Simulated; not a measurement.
Total energies of Co(NCS)2(THF)2 (C₁₀H₁₆CoN₂O₂S₂) from the program at PBE0-D4/def2-TZVP, gas phase (1 Eh = 27.2114 eV = 2625.5 kJ/mol). The reference geometry is relaxed at PBE-D4/def2-SVP.

```csv
atom,x (Å),y (Å),z (Å)
Co1,0.7581,-0.6622,0.4844
N2,1.8838,-1.8838,-0.2431
C3,2.6129,-2.4965,-0.9771
S4,3.5543,-3.3285,-1.9871
N5,1.2246,-0.8336,2.2284
C6,1.2303,-0.8621,3.4304
S7,1.2334,-0.8547,5.0424
O8,-0.8591,0.3586,1.0261
C9,-0.5892,1.7535,1.3686
C10,-1.6958,2.1339,2.3445
C11,-1.9147,0.8180,3.1073
C12,-1.7875,-0.2244,2.0022
H13,-0.5806,2.3265,0.4211
H14,0.4127,1.8077,1.8456
H15,-1.3973,2.9733,3.0012
H16,-2.6143,2.4345,1.7981
H17,-1.1225,0.6637,3.8694
H18,-2.8966,0.7681,3.6163
H19,-1.3680,-1.1896,2.3401
H20,-2.7446,-0.3999,1.4654
O21,0.3848,0.0584,-1.3298
C22,-0.5607,-0.7459,-2.1013
C23,-0.2047,-0.4724,-3.5574
C24,1.3208,-0.3021,-3.4863
C25,1.5018,0.4736,-2.1865
H26,-1.5787,-0.4319,-1.7996
H27,-0.4068,-1.8138,-1.8365
H28,-0.5199,-1.2992,-4.2225
H29,-0.6928,0.4594,-3.9123
H30,1.8280,-1.2870,-3.4159
H31,1.7393,0.2392,-4.3566
H32,2.4440,0.2474,-1.6545
H33,1.4050,1.5719,-2.3254
```

| state | geometry | energy (Eh) |
| --- | --- | --- |
| charge 0 doublet | reference | -2828.88800 |
| charge -1 singlet | reference | -2828.93502 |
| charge 0 quartet | relaxed at PBE-D4/def2-SVP | -2828.93087 |

Single mean-field runs in def2-TZVP are fitted with def2-universal-jkfit.

Other spin states of the ions weren't run at this level and may lie lower.

Question: Work out the vertical electron affinity, to the singlet.

Answer: E(charge 0 doublet) − E(charge -1 singlet) = -2828.88800 − (-2828.93502) = 0.04702 Eh = 1.28 eV. The basis lacks diffuse functions, which makes affinities too small.

Question: Which of the charge 0 states is lowest, and how far above it are the others?

Answer: The quartet. doublet: -2828.88800 − (-2828.93087) = 0.04287 Eh = 112.6 kJ/mol.

At PBE0-D4/def2-TZVP the charge 0 doublet is spin-contaminated (final ⟨S²⟩ up to 0.90, 0.75 for a pure state).

Time and hardware: 3 timed runs behind this (PBE0-D4/def2-TZVP single point; inputs of 33 atoms) needed 6.5 to 41 s of wall time each, on one NVIDIA H100 GPU, with 2 threads of AMD EPYC 7R13. Launch command: `dft run in.yaml --threads 2 --pin off --events-out ev --progress --plain --max-ram 32768MiB --backend cuda --devices 0, --max-vram 18GiB`. The hosts and some GPUs were shared with other jobs. The program was a development build.
